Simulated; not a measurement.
Q: Coulomb parameter of the 3d shell of neutral zinc in the model configuration [Ar] 3d8 4s2 4p2, as a second difference U = [E(n + 0.5) + E(n - 0.5) - 2 E(n)] / (0.5)^2 with all orbitals relaxed. "Bare": the charge of the atom changes with n. "Screened": the 4p shell takes up the change at fixed total charge, which measures U(3d,3d) + U(4p,4p) - 2 U(3d,4p). Method: scalar-relativistic Kohn-Sham, PBEsol, spin-unpolarised, spherical densities, finite nucleus; Fermi nuclear charge, rms radius 3.9283 fm; computed with a radial shooting solver on a logarithmic mesh with Libxc functionals. Estimate both.

A: U(bare) = 16.445 eV, U(screened by 4p) = 7.652 eV, against the Slater integral F0(3d,3d) = 31.603 eV with frozen orbitals. The step up makes a negative ion, whose loosely bound charge lowers the bare value.

Timing: 5 timed runs behind this needed 0.07 to 0.08 s of wall time each (median 0.07 s), on one thread (processor not recorded).
